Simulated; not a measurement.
Reactions of AlFH₃NZn, SMILES `[NH2][Zn][AlH][F]`.

Program: an electronic-structure code. Geometries: PBE0-D4/def2-TZVP. ΔE: electronic, gas phase. CCSD(T)/CBS is the MP2 limit (def2-TZVPP, def2-QZVPP) plus CCSD(T) − MP2 in def2-TZVPP, frozen cores. This one scheme is used for every species. DFT in def2-TZVPP. For Br outer-core shells are correlated without core-valence functions, which leaves a few kJ/mol of doubt a bond. Scalar relativity is left out up to krypton. One conformer a species, not always the lowest. Close contacts that the SMILES don't draw, and that count in the energies: Al···F 1.96 Å in `[F][AlH][SiH2][SiH2][AlH2]`.

```tsv
reaction	CCSD(T)/CBS(def2) (kcal/mol)
`[NH2][Zn][AlH][F]` + `CC(C)[NH][AlH][Cl]` → `CC(C)[NH][AlH][F]` + `[NH2][Zn][AlH][Cl]`	-0.2
`[NH2][Zn][AlH][F]` + `N[SiH3]` → `[F][AlH][NH][SiH3]` + `[NH2][ZnH]`	?
`[NH2][Zn][AlH][F]` + `N=C(N)Br` → `N=[C](N)[AlH][F]` + `[NH2][Zn][Br]`	?
`[NH2][Zn][AlH][F]` + `C=O` → `O=[CH][AlH][F]` + `[NH2][ZnH]`	13.3
`[NH2][Zn][AlH][F]` + `O[SiH3]` → `[F][AlH][O][SiH3]` + `[NH2][ZnH]`	-31.3
`[NH2][Zn][AlH][F]` + HBr → `[NH2][Zn][Br]` + `[F][AlH2]`	-27.7
`[NH2][Zn][AlH][F]` + `CNC` → `C[N](C)[AlH][F]` + `[NH2][ZnH]`	-14.4
`[NH2][Zn][AlH][F]` + `C[SiH2][SiH2][AlH2]` → `[F][AlH][SiH2][SiH2][AlH2]` + `[CH3][Zn][NH2]`	-6.3
`[NH2][Zn][AlH][F]` + H₂O → `[NH2][Zn][OH]` + `[F][AlH2]`	-0.1
`[NH2][Zn][AlH][F]` + H₂S → `[NH2][Zn][SH]` + `[F][AlH2]`	?
```

(1) Fill in the missing values. (An estimate is asked.)

Largest T1 diagnostic: 0.017, for `[NH2][Zn][OH]`.

Results:

(1) The program gave: `[NH2][Zn][AlH][F]` + `N[SiH3]` → `[F][AlH][NH][SiH3]` + `[NH2][ZnH]`: -17.7 kcal/mol; `[NH2][Zn][AlH][F]` + `N=C(N)Br` → `N=[C](N)[AlH][F]` + `[NH2][Zn][Br]`: -39.7 kcal/mol; `[NH2][Zn][AlH][F]` + H₂S → `[NH2][Zn][SH]` + `[F][AlH2]`: -14.5 kcal/mol.

Wall times of runs on species here (2 to 15 atoms): PBE0-D4/def2-TZVPP single point (25 runs), 0.2 to 22 s each on 2 to 4 threads, plus one NVIDIA H100 GPU for 2 of the runs; PBE0-D4/def2-TZVP vibrational analysis (22 runs), 0.8 s to 3.9 min each on 2 to 4 threads. They ran on various AMD EPYC and Arm Neoverse processors (where recorded). Some hosts and some GPUs were shared, and the program was a development build.
